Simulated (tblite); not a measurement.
Parent: `[CH3:1][O:2][C@@H:3]([F:4])[SiH2:5][SiH3:6]` with C1–O2–C3–F4 66°, O2–C3–Si5–Si6 -46°, C2H9FOSi2.

Computed geometry: GFN2-xTB, gas phase. One conformer each, not checked by frequencies here.

| coordinate of the parent | value |
| --- | --- |
| C1–O2 | 1.416 Å |
| O2–C3 | 1.376 Å |
| C3–F4 | 1.399 Å |
| C3–Si5 | 1.925 Å |
| Si5–Si6 | 2.312 Å |
| C1–O2–C3 | 115.5° |
| O2–C3–F4 | 109.6° |
| O2–C3–Si5 | 104.5° |
| F4–C3–Si5 | 110.0° |
| C3–Si5–Si6 | 105.4° |

How does the shared frame change in `[CH3:1][O:2][C@@H:3]([F:4])[SiH2:5][SiH2:6][CH:7]1[CH2:8][CH2:9]1` with C1–O2–C3–F4 67°, O2–C3–Si5–Si6 -49°, C3–Si5–Si6–C7 -63°, Si5–Si6–C7–C8 -151°, C5H13FOSi2? Atoms pair as C1 = C1, O2 = O2, C3 = C3, F4 = F4, Si5 = Si5, Si6 = Si6 (parent first).

| parent | relative | value in the relative | change |
| --- | --- | --- | --- |
| C1–O2 | C1–O2 | 1.416 Å | 0.000 |
| O2–C3 | O2–C3 | 1.376 Å | 0.000 |
| C3–F4 | C3–F4 | 1.399 Å | 0.000 |
| C3–Si5 | C3–Si5 | 1.926 Å | +0.001 |
| Si5–Si6 | Si5–Si6 | 2.316 Å | +0.004 |
| C1–O2–C3 | C1–O2–C3 | 115.4° | -0.1 |
| O2–C3–F4 | O2–C3–F4 | 109.5° | -0.1 |
| O2–C3–Si5 | O2–C3–Si5 | 104.7° | +0.2 |
| F4–C3–Si5 | F4–C3–Si5 | 110.1° | +0.1 |
| C3–Si5–Si6 | C3–Si5–Si6 | 105.5° | +0.1 |

Of the parent's bonds, Si5–Si6 changes most (+0.004 Å). Bonds of the relative outside the shared frame: Si6–C7 1.888, C7–C8 1.503, C8–C9 1.492, C7–C9 1.504 Å. Point group C1 → C1.

How does the shared frame change in `[CH3:1][O:2][C@H:3]([F:4])[SiH2:5][SiH2:6][C:7](=[O:8])[OH:9]` with C1–O2–C3–F4 -67°, O2–C3–Si5–Si6 43°, C3–Si5–Si6–C7 176°, Si5–Si6–C7–O8 -159°, Si6–C7–O9–H 178°, C3H9FO3Si2? Atoms pair as C1 = C1, O2 = O2, C3 = C3, F4 = F4, Si5 = Si5, Si6 = Si6 (parent first).

```json
{"parent": "C1–O2", "relative": "C1–O2", "value in the relative": "1.417 Å", "change": "+0.001"}
{"parent": "O2–C3", "relative": "O2–C3", "value in the relative": "1.377 Å", "change": "+0.001"}
{"parent": "C3–F4", "relative": "C3–F4", "value in the relative": "1.398 Å", "change": "-0.001"}
{"parent": "C3–Si5", "relative": "C3–Si5", "value in the relative": "1.926 Å", "change": "+0.001"}
{"parent": "Si5–Si6", "relative": "Si5–Si6", "value in the relative": "2.315 Å", "change": "+0.003"}
{"parent": "C1–O2–C3", "relative": "C1–O2–C3", "value in the relative": "115.6°", "change": "+0.1"}
{"parent": "O2–C3–F4", "relative": "O2–C3–F4", "value in the relative": "109.5°", "change": "-0.1"}
{"parent": "O2–C3–Si5", "relative": "O2–C3–Si5", "value in the relative": "104.0°", "change": "-0.5"}
{"parent": "F4–C3–Si5", "relative": "F4–C3–Si5", "value in the relative": "110.0°", "change": "0.0"}
{"parent": "C3–Si5–Si6", "relative": "C3–Si5–Si6", "value in the relative": "102.3°", "change": "-3.1"}
```

No shared bond changes by more than 0.004 Å. Bonds of the relative outside the shared frame: Si6–C7 1.922, C7=O8 1.202, C7–O9 1.347 Å. Point group C1 → C1.

Cost: 3 timed runs behind this (GFN2-xTB geometry optimisation; inputs of 15 to 22 atoms) needed 1 to 3.4 s of wall time each, on one thread of Arm Neoverse N1. The hosts were shared with other jobs.
